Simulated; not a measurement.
Results of a calculation; reference values are marked as such.
Th1.25+, configuration [Rn] 7s2 6d(up 0.75, down 0) (fractional occupations, a model configuration). Code: a radial shooting solver on a logarithmic mesh with Libxc functionals. Model: scalar-relativistic Kohn-Sham, PBE, spin-polarised, spherical densities, point nucleus.

Local quantities along the radius. ELF = 1/(1 + alpha^2) is the electron localisation function; alpha = (tau - tau_W)/tau_unif compares the Pauli kinetic energy density with that of the uniform gas (summed over spins); s = |grad rho|/(2 (3 pi^2)^(1/3) rho^(4/3)) is the reduced gradient; -r V(r) is the screened charge that the Kohn-Sham potential of spin up presents (atomic units); r v_xc is r times the local exchange-correlation potential of spin up (hartree bohr). tau is taken from the large components.

r (bohr),ELF,alpha,s,-r V(r),r v_xc
0.0005589,1.000,0.01741,1.308,89.72,-0.1349
0.0007636,1.000,0.01906,1.086,89.58,-0.1482
0.001052,1.000,0.02151,0.9169,89.39,-0.1676
0.001437,0.999,0.02510,0.7983,89.14,-0.1942
0.001978,0.999,0.03090,0.7149,88.79,-0.2302
0.002703,0.998,0.04029,0.6650,88.33,-0.2738
0.003722,0.997,0.05752,0.6428,87.70,-0.3260
0.005085,0.992,0.09041,0.6481,86.87,-0.3812
0.006947,0.975,0.1615,0.6788,85.78,-0.4351
0.009567,0.898,0.3379,0.7263,84.32,-0.4811
0.01307,0.642,0.7466,0.7379,82.47,-0.5117
0.018,0.358,1.339,0.5882,80.05,-0.5353
0.02459,0.404,1.213,0.3394,77.10,-0.6134
0.03386,0.670,0.7017,0.2922,73.37,-0.7744
0.04626,0.730,0.6077,0.4062,68.91,-0.8839
0.0632,0.472,1.058,0.4677,63.59,-0.8977
0.08703,0.393,1.244,0.2455,57.28,-0.9675
0.1189,0.682,0.6821,0.2608,50.46,-1.201
0.1637,0.548,0.9090,0.4610,42.85,-1.206
0.2237,0.327,1.434,0.2270,35.13,-1.172
0.3081,0.698,0.6578,0.2404,27.49,-1.487
0.4209,0.562,0.8830,0.5154,20.79,-1.402
0.575,0.340,1.394,0.3995,15.30,-1.215
0.7918,0.655,0.7259,0.4210,10.91,-1.340
1.082,0.422,1.170,0.6291,7.537,-1.170
1.49,0.484,1.032,0.5462,5.189,-1.107
2.035,0.572,0.8643,0.7919,3.688,-1.055
2.803,0.271,1.639,0.9847,2.692,-0.8807
3.829,0.498,1.004,1.211,2.219,-0.8054
5.231,0.701,0.6532,2.636,1.840,-0.5659
7.203,0.307,1.504,8.240,1.630,-0.3789
9.841,0.006,12.59,39.41,1.374,-0.1238

On this mesh the ELF has minima near r = 0.021, 0.074, 0.22, 0.57, 1.3, 2.8 bohr, which separate the shells, and maxima near 0.039 (0.74), 0.14 (0.70), 0.36 (0.70), 0.79 (0.65), 1.7 (0.61), 5.2 (0.70).

Run time: the calculation behind this took 0.47 s of wall time on one thread of Arm Neoverse N1. The host was shared, so the time is rough.
